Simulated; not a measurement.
The aim was a calculation of C2H10Al2, singlet, geometry from GFN2-xTB (such geometries of metal compounds can be far from the true shape) with R2SCAN/6-31G*.

The program was given this input:
Input:
```yaml
crystal:
  periodic: [false, false, false]
  atoms:
    - {symbol: Al, position_ang: [2.43276797, -0.03104034, 0.43133900]}
    - {symbol: Al, position_ang: [-2.43932829, 0.02882535, 0.39271292]}
    - {symbol: C, position_ang: [0.04340348, 3.13103924, -0.62196509]}
    - {symbol: H, position_ang: [1.69205752, 4.34076608, -0.19863748]}
    - {symbol: H, position_ang: [-1.58153390, 4.38099021, -0.22459061]}
    - {symbol: H, position_ang: [0.05737018, 2.92200285, -2.70763415]}
    - {symbol: H, position_ang: [3.20782092, -0.04841563, 3.25624673]}
    - {symbol: H, position_ang: [4.55191788, -0.05136406, -1.60359889]}
    - {symbol: C, position_ang: [-0.03336170, -3.12764878, -0.63939910]}
    - {symbol: H, position_ang: [-1.68849478, -4.33956318, -0.24888230]}
    - {symbol: H, position_ang: [1.58509662, -4.37978730, -0.22292920]}
    - {symbol: H, position_ang: [-0.01412969, -2.90740336, -2.72387236]}
    - {symbol: H, position_ang: [-3.25925904, 0.03104837, 3.20497556]}
    - {symbol: H, position_ang: [-4.52581228, 0.06017822, -1.67556734]}
basis:
  gaussian:
    orbitals: 6-31G*
hamiltonian:
  xc: r2scan
```

The log (banner, timings and long lists left out):

```
Functional definition: r2SCAN
1198 factors; their error is unknown
mean field evaluation 1: about -15380.7723 eV, gradient 2.3e1 eV
mean field evaluation 2: about -15138.9688 eV, gradient 1.1e2 eV
mean field evaluation 4: about -15371.9161 eV, gradient 5.2e1 eV
mean field evaluation 8: about -15386.4082 eV, gradient 3.1e-1 eV
mean field evaluation 16: about -15386.4101 eV, gradient 5.8e-4 eV
mean field evaluation 32: about -15385.2702 eV, gradient 6.1e-3 eV
mean field evaluation 64: about -15385.7489 eV, gradient 2.1e0 eV
mean field evaluation 96: about -15385.8629 eV, gradient 7.4e-1 eV
mean field -15386.41006068 eV, -565.4401404467 hartree, gradient 2.4e-6 eV, S^2 0.000000; 9 other end points of the search recorded, 0 dependent functions left out
reference -15386.41008041 eV, -565.4401411717 hartree; 24, 24 occupied and 64, 64 virtual orbitals, 1198 factors
Total energy: -15386.41008041 eV, -565.4401411717 hartree
```

What went wrong, and how is it mended?

Coordinates in bohr were typed under position_ang. The run ends without an error, but with the wrong result: -565.44014 Eh against -566.91966 Eh for the correct input (928.4 kcal/mol). Mend: convert them to ångström.
Input:
```diff
   atoms:
-    - {symbol: Al, position_ang: [2.43276797, -0.03104034, 0.43133900]}
-    - {symbol: Al, position_ang: [-2.43932829, 0.02882535, 0.39271292]}
-    - {symbol: C, position_ang: [0.04340348, 3.13103924, -0.62196509]}
-    - {symbol: H, position_ang: [1.69205752, 4.34076608, -0.19863748]}
-    - {symbol: H, position_ang: [-1.58153390, 4.38099021, -0.22459061]}
-    - {symbol: H, position_ang: [0.05737018, 2.92200285, -2.70763415]}
-    - {symbol: H, position_ang: [3.20782092, -0.04841563, 3.25624673]}
-    - {symbol: H, position_ang: [4.55191788, -0.05136406, -1.60359889]}
-    - {symbol: C, position_ang: [-0.03336170, -3.12764878, -0.63939910]}
-    - {symbol: H, position_ang: [-1.68849478, -4.33956318, -0.24888230]}
-    - {symbol: H, position_ang: [1.58509662, -4.37978730, -0.22292920]}
-    - {symbol: H, position_ang: [-0.01412969, -2.90740336, -2.72387236]}
-    - {symbol: H, position_ang: [-3.25925904, 0.03104837, 3.20497556]}
-    - {symbol: H, position_ang: [-4.52581228, 0.06017822, -1.67556734]}
+    - {symbol: Al, position_ang: [1.28736537, -0.01642584, 0.22825477]}
+    - {symbol: Al, position_ang: [-1.29083694, 0.01525372, 0.20781473]}
+    - {symbol: C, position_ang: [0.02296813, 1.65687461, -0.32912975]}
+    - {symbol: H, position_ang: [0.89539828, 2.29703449, -0.10511443]}
+    - {symbol: H, position_ang: [-0.83691170, 2.31832018, -0.11884823]}
+    - {symbol: H, position_ang: [0.03035899, 1.54625732, -1.43281829]}
+    - {symbol: H, position_ang: [1.69750573, -0.02562045, 1.72313156]}
+    - {symbol: H, position_ang: [2.40877121, -0.02718069, -0.84858799]}
+    - {symbol: C, position_ang: [-0.01765425, -1.65508046, -0.33835543]}
+    - {symbol: H, position_ang: [-0.89351296, -2.29639794, -0.13170284]}
+    - {symbol: H, position_ang: [0.83879701, -2.31768363, -0.11796905]}
+    - {symbol: H, position_ang: [-0.00747711, -1.53853160, -1.44141118]}
+    - {symbol: H, position_ang: [-1.72472561, 0.01643009, 1.69600003]}
+    - {symbol: H, position_ang: [-2.39495672, 0.03184494, -0.88667205]}
 basis:
```
